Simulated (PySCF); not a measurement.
Compound: C2H7GeP.
Bonds: C1–C2 (double), C2–Ge3, Ge3–P4. Hydrogens: H5, H6 on C1; H7 on C2; H8, H9 on Ge3; H10, H11 on P4.

Method: PySCF 2.14.0, PBE0-D3(BJ)/def2-SVP geometry optimisation, gas phase; density fitting, grid level 1; the optimiser is geomeTRIC in internal coordinates, started from a GFN2-xTB structure with every atom displaced at random (about 0.01 Å).

Step 0: E = -67969.5379 eV
```
atom  x, y, z in Å  |  force x, y, z in eV/Å
C1     -1.9019    0.2033   -0.1751   -2.815   2.285   0.051
C2     -0.9236   -0.6317   -0.2508    2.655  -1.515   0.121
Ge3     0.7239   -0.4496    0.7658    0.133  -0.090  -0.185
P4      2.5730    0.3429   -0.4405    0.159  -0.124   0.958
H5     -2.8265    0.1129   -0.7755    0.261  -0.098   0.127
H6     -1.8926    1.0849    0.4817    0.076  -0.099   0.016
H7     -0.9712   -1.4712   -0.9280   -0.094  -0.499  -0.408
H8      0.5049    0.4653    1.9474   -0.148   0.518   0.345
H9      1.0988   -1.7866    1.3820    0.156  -0.466   0.018
H10     1.8122    1.4129   -0.9207   -0.293   0.639  -0.263
H11     2.2229   -0.4480   -1.5285   -0.090  -0.552  -0.779
```

Step 1: E = -67969.6871 eV
```
atom  x, y, z in Å  |  force x, y, z in eV/Å
C1     -1.8826    0.2430   -0.1897    0.430  -0.415   0.024
C2     -0.8630   -0.6309   -0.2394   -0.456   0.238  -0.044
Ge3     0.7325   -0.4793    0.8409    0.040   0.030   0.160
P4      2.4972    0.3318   -0.4523   -0.085   0.023  -0.215
H5     -2.7530    0.1437   -0.8428   -0.087   0.030  -0.058
H6     -1.8874    1.0790    0.5139   -0.029   0.099   0.053
H7     -0.9115   -1.4541   -0.9650    0.017   0.018   0.019
H8      0.4777    0.5223    1.9999    0.044  -0.129  -0.147
H9      1.1426   -1.8592    1.4141   -0.020   0.137  -0.054
H10     1.7141    1.4347   -0.9409    0.088  -0.132   0.074
H11     2.1533   -0.4958   -1.5807    0.058   0.102   0.187
```

Problem. Estimate the geometry and energy of step 2. (The exact step hangs on the optimiser's Hessian estimate; all steps are aligned on step 1, rigid shifts and turns removed.)

Solution. E = -67969.6962 eV, largest force 0.102 eV/Å
```
atom  x, y, z in Å  |  force x, y, z in eV/Å
C1     -1.8938    0.2330   -0.1805    0.084  -0.050   0.030
C2     -0.8768   -0.6333   -0.2462   -0.088   0.047   0.001
Ge3     0.7297   -0.4718    0.8280   -0.003   0.000  -0.050
P4      2.5126    0.3340   -0.4458   -0.025  -0.005   0.007
H5     -2.7736    0.1482   -0.8284   -0.003  -0.009   0.009
H6     -1.8919    1.0691    0.5282   -0.023   0.011  -0.011
H7     -0.9259   -1.4547   -0.9727    0.016   0.006  -0.002
H8      0.4754    0.5221    1.9769   -0.002   0.012   0.003
H9      1.1425   -1.8395    1.4033    0.011  -0.015   0.003
H10     1.7366    1.4275   -0.9428    0.013  -0.003  -0.006
H11     2.1850   -0.4994   -1.5621    0.019   0.005   0.016
```

The energy changes by -0.0091 eV. The first-order estimate −F·Δx gives -0.0159 eV and the mean of the old and new forces, exact on a quadratic surface, -0.0089 eV. The step makes an angle of 76° with the force vector and moves no atom by more than 0.037 Å.

What follows is the cost of the whole optimisation. On an AMD EPYC 7B13 with one thread, no GPU, on a shared host, this took 44 s wall and 0.48 GiB of memory at its peak.
